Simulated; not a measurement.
`C[CH2][AlH][CH3]` + H₂O → `C[CH2][AlH][OH]` + CH₄ at 700 K and 1 bar (formal hydrolysis of the Al–C bond).

Gas-phase electronic energies from the program, PBE0-D4/def2-TZVP geometries. CBS: MP2 limit from def2 TZ/QZ plus the TZ coupled-cluster correction, frozen cores. This one scheme is used for every species. Each species was taken in one conformer, which may not be the lowest.

```csv
species,CCSD(T)/CBS energy (Eh),H − E (kJ/mol),S (J/(mol·K))
`C[CH2][AlH][CH3]`,-361.58986,364.0,487.4
H₂O,-76.37941,80.5,218.4
`C[CH2][AlH][OH]`,-397.56357,299.2,448.9
CH₄,-40.46206,145.9,224.0
```

H − E and S are ideal-gas, rigid-rotor, harmonic terms from PBE0-D4/def2-TZVP, for one conformer and one mirror image of each species. 1 Eh = 2625.50 kJ/mol, R = 8.31446 J/(mol·K).

Task: By hand: ΔE, ΔH, ΔS and ΔG.

Result: ΔE = (-397.56357) + (-40.46206) − (-361.58986) − (-76.37941) = -0.05636 Eh = -148.0 kJ/mol. Δ(H − E) = 299.2 + 145.9 − 364.0 − 80.5 = 0.6, so ΔH = -147.4 kJ/mol. ΔS = 448.9 + 224.0 − 487.4 − 218.4 = -32.9 J/(mol·K). ΔG = -147.4 − 700 × (-32.9)/1000 = -124.4 kJ/mol.

Task: By hand: the equilibrium constant, and the temperature at which ΔG would vanish if ΔH and ΔS stayed fixed.

Result: log₁₀ K = −ΔG/(RT ln 10) = 9.3. ΔG = 0 at ΔH/ΔS = 4480 K, far beyond where these terms or the molecules hold.

ΔH outweighs TΔS. A doubt of 5 kJ/mol in ΔE shifts log₁₀ K by 0.4 here. Other conformers and mirror images would add mixing entropy, several J/(mol·K) or more a flexible species. Modes under 60 cm⁻¹, often nearly free rotors, make the harmonic entropy too high. These are equilibria of isolated gas molecules and say nothing of rates. Largest T1 diagnostic: 0.011 (customary marks: 0.02 for closed shells, 0.045 for open ones).

Wall times of runs on species here (3 to 13 atoms): PBE0-D4/def2-TZVP relaxation (4 runs), 0.8 to 31 s each; PBE0-D4/def2-TZVP vibrational analysis (4 runs), 0.8 s to 2 min each. They ran on 2 to 4 threads of Intel Xeon at 2.8 GHz (where recorded). Some hosts were shared, and the program was a development build.
